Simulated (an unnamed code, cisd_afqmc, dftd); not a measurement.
System: BN, charge 0, triplet. BN (SMILES [B]=[N], triplet).
B3LYP-D3(BJ)/def2-TZVP minimum from the unnamed code:
```xyz
2

B      0.0000     0.0000    -0.7688
N      0.0000     0.0000     0.5492
```
Charge 0, spin multiplicity 3.

Wanted: enthalpy of formation at 298 K (by atomisation, with harmonic B3LYP-D3(BJ) thermal terms and the atoms' measured values of the G2/97 table; no spin-orbit terms), in kJ/mol. UHF or UKS for unpaired electrons; spin-orbit terms are left out. Correlated methods leave the cores frozen. Rows without X2C or -DK are non-relativistic. AFQMC/CISD: phaseless, guided by CISD from CCSD amplitudes; bars are statistical, one sigma. Outlying blocks are dropped, and bars are widened where a walk drifts. Over all cases where full CI ran beside it in this data, AFQMC minus full CI had a median of +0.1 mEh and passed +0.4 mEh in a tenth of the cases. CBS(X,Y): correlation extrapolated as X^-3, Hartree-Fock from the larger set (Q,5: extrapolated as (X+1)exp(-9√X)). A bracket is a step between two methods taken in the basis named. Functionals run without relativity, which enters their misses. Double hybrids freeze cores in their MP2 part. '+ core + X2C': CCSD(T) terms for core correlation (cc-pwCVTZ) and scalar relativity (cc-pVTZ-DK). Full CI freezes restricted core orbitals, also for open shells; the composite that ends in it estimates full CI at the basis-set limit. For partners of very few electrons the exact lower level stands in for a higher one. The UHF reference of BN ([B]=[N], triplet) is spin-contaminated (<S^2> up to 0.05 over the pure value in the sets run).

```csv
level,program,enthalpy of formation at 298 K (kJ/mol),difference against the last row
HF/cc-pVDZ,unnamed code,854.2,243.1
PBE-D4/def2-TZVPD,unnamed code + dftd4,540.2,-70.9
B2PLYP-D3(BJ)/def2-TZVPD,unnamed code + dftd3,599.4,-11.7
B2GP-PLYP-D4/def2-TZVPD,unnamed code + dftd4,611.2,0.1
B2GP-PLYP/def2-TZVPD,unnamed code,611.8,0.7
MP2/cc-pVQZ,unnamed code,609.7,-1.4
"CCSD/CBS(cc-pVQZ,cc-pV5Z)",unnamed code,644.9,33.8
CCSDTQ/cc-pVDZ,unnamed code,689.6,78.5
AFQMC/CISD/cc-pVTZ,cisd_afqmc,648.1 ± 1.1,37.0
"CCSD(T)/CBS(cc-pVQZ,cc-pV5Z) + [CCSDT(Q) - CCSD(T)]/cc-pVQZ + [CCSDTQ - CCSDT(Q)]/cc-pVDZ + core + X2C",unnamed code,611.4,0.3
"CCSD(T)/CBS(cc-pVQZ,cc-pV5Z) + [CCSDT(Q) - CCSD(T)]/cc-pVQZ + [FCI - CCSDT(Q)]/cc-pVDZ + core + X2C",unnamed code,611.1,0.0
```
